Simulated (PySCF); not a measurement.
Compound: C₃H₃Br.
Structure used (PBE0-D3(BJ)/def2-TZVP), in Å, numbered top down from 1:
```
atom  x, y, z in Å
C1    -1.3537   -0.1769    0.0957
C2    -0.0592   -0.1005    0.0216
C3     1.2316   -0.0331   -0.0497
Br4    2.1373    1.5598   -0.5194
H5    -1.9469   -0.4530   -0.7704
H6    -1.8790    0.0337    1.0221
H7     1.8925   -0.8655    0.1492
```

All values: wB97X-D/pcSseg-2 (PySCF, non-relativistic), on one gas-phase PBE0-D3(BJ)/def2-TZVP geometry that isn't relaxed in the solvent. The solvent is an IEF-PCM continuum (cavity from Bondi-type radii × 1.2). Only the electrostatic response of the medium enters. Spin–orbit coupling is left out although an atom past zinc is present.

Gas phase at wB97X-D/pcSseg-2: HOMO -9.09 eV, LUMO 0.71 eV, dipole 1.70 D.

Task: What does the continuum do to the energy, the frontier levels and the dipole at wB97X-D/pcSseg-2 in chloroform?

Result: 
| solvent | ε | E(solvent) − E(gas) (kJ/mol) | polarisation term (kJ/mol) | distortion of the solute (kJ/mol) | HOMO (eV) | LUMO (eV) | dipole (D) |
| --- | --- | --- | --- | --- | --- | --- | --- |
| chloroform | 4.711 | -8.19 | -9.08 | 0.89 | -9.09 | 0.78 | 2.14 |

The first energy column is the sum of the next two and covers electrostatics alone.

Task: Which radius a makes the point-dipole formula ΔE = −[(ε − 1)/(2ε + 1)]·μ²/a³ give the value in chloroform, with the gas-phase dipole?

Result: μ = 0.670 au and |ΔE| = 0.00312 Eh give a = 1.97 Å; the farthest nucleus lies 2.70 Å from the centroid of the nuclei, so such a sphere wouldn't even hold the nuclei. The formula assumes a rigid point dipole at the centre of a sphere.

Task: Give the dipole vector in the frame of the coordinates (D, pointing from negative to positive charge), gas and chloroform.

Result: Gas (-1.21, -1.14, 0.36), solvent (-1.53, -1.42, 0.45). Its length changes by +26 % and its direction by less than 1°.

The pairwise dispersion term of wB97X-D wasn't added to the energies; at a given geometry it leaves orbitals and properties as they are.

Run times: of two timed runs behind this (wB97X-D/pcSseg-2 NMR shielding; inputs of 7 atoms), the shorter took 19 s of wall time and the longer 21 s, on one thread of Arm Neoverse V1. The hosts were shared, so the times are rough.
